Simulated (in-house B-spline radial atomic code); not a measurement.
Removing one electron from Lr43+

Closed shell [Kr] 4d10 4f14. Computed with an all-electron radial atomic-structure program (B-spline basis): Koopmans values of Dirac-Hartree-Fock plus a diagonal self-energy, in second order or with its direct term screened (direct RPA, with the hole-particle interaction, or full time-dependent Hartree-Fock), linearised in energy; no-pair Dirac-Coulomb Hamiltonian, finite nucleus. Shifts add to the Koopmans value (the ΔSCF shift is orbital relaxation alone); the final value takes TDHF screening with Breit and QED.

Command:
```bash
python run_mb.py task.json out
```
Settings (nuclear radius in fm, box in bohr, cutoff in hartree):
```
basis_form          2
Z                   103
core_configuration  [Kr] 4d10 4f14
rms_radius          5.94651
mass_number         266
speed_of_light      137.036
box_radius          2.807
lmax                7
intervals           56
virtual_cutoff      42436.0
```

Cost of the run: 110 s on 1 thread of Intel(R) Xeon(R) 6975P-C (shared host).

Energies in eV:

```
subshell  Koopmans  ΔSCF shift  second order  direct RPA  hole-particle    TDHF  Breit + QED    final
   4f7/2   2173.33      -4.153             ?           ?              ?       ?            ?        ?
   4f5/2   2197.44      -4.406        -3.334      -1.849         -2.154  -2.202       -1.075  2194.16
```

**Question.** What does the self-energy do to 4f7/2?

**Answer.** It shifts the removal energy by -3.054 eV in second order, -1.672 with direct RPA, -1.962 with the hole-particle term and -2.005 with TDHF screening (quasi-particle weight 0.995); Breit and QED add -0.569 eV. The final value is 2170.75 eV, against 2010 ± 100 eV (NIST, tabulated theory).
